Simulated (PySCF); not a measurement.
[PySCF 2.14.0 with density-fitted response routines: geometry from GFN2-xTB; GIAO PBE0/pcSseg-1 shieldings; one conformer; relativity neglected; in vacuum; equivalent nuclei averaged]

Referencing at the same level of theory: 1H (31.72 ppm), 13C (186.93 ppm) vs TMS. Shifts are as computed. Against solution values, carbons near 30 ppm lie about +3 ppm off and those near 130 ppm about +5 ppm; carbons on Cl a further +6 ppm. Of 1211 compounds with measured shifts, 218 miss one by over three times the rms of a fit or turn the order of signals round; such compounds aren't used in these exercises. Carbons bonded to Cl come out too deshielded.

(1) Order these molecules by the shift of their most deshielded carbon, lowest δ first.
A. Cc1coc2ccccc12
B. C=C1[C@@H]([SiH3])C[Si@H]1F
C. C=Cc1cnn(C)n1
D. N#Cc1cc(F)pcn1

(2) Order these molecules by the shift of their most shielded carbon-bound hydrogen, lowest δ first.
A. CCC1=CC(Cl)=CC1
B. N#Cc1cc(F)pcn1
C. Cc1coc2ccccc12
D. C=Cc1cnn(C)n1
E. C=C1[C@@H]([SiH3])C[Si@H]1F

(3) How many 13C and 1H signals does each give (equivalence by symmetry and fast rotation, but not about amide C–N or C=N bonds)? `C=C1[C@@H]([SiH3])C[Si@H]1F`, `Cc1coc2ccccc12`, `N#Cc1cc(F)pcn1`, `C=Cc1cnn(C)n1`, `CCC1=CC(Cl)=CC1`

## Answers

(1) C (150.2 ppm, substituted aromatic carbon next to a ring nitrogen), A (161.7 ppm, ring-fusion aromatic carbon), B (169.7 ppm, fully substituted alkene carbon), D (219.9 ppm, aromatic carbon bearing fluorine).

(2) A (1.14 ppm, hydrogen on a methyl carbon), E (1.50 ppm, hydrogen on an sp3 CH2 bonded to Si), C (2.48 ppm, hydrogen on a methyl carbon on an aromatic ring), D (4.28 ppm, hydrogen on a methyl carbon bonded to N), B (7.74 ppm, hydrogen on an aromatic CH).

(3) C=C1[C@@H]([SiH3])C[Si@H]1F: 4 C, 7 H; Cc1coc2ccccc12: 9 C, 6 H; N#Cc1cc(F)pcn1: 5 C, 2 H; C=Cc1cnn(C)n1: 5 C, 5 H; CCC1=CC(Cl)=CC1: 7 C, 5 H.

Cost: 5 timed runs behind this (PBE0/pcSseg-1 NMR shielding; inputs of 11 to 18 atoms) needed 52 s to 1.9 min of wall time each (median 55 s), on one thread of Intel Xeon at 2.5 GHz or Intel Xeon at 2.7 GHz (where recorded). Some hosts were shared, so the times are rough.
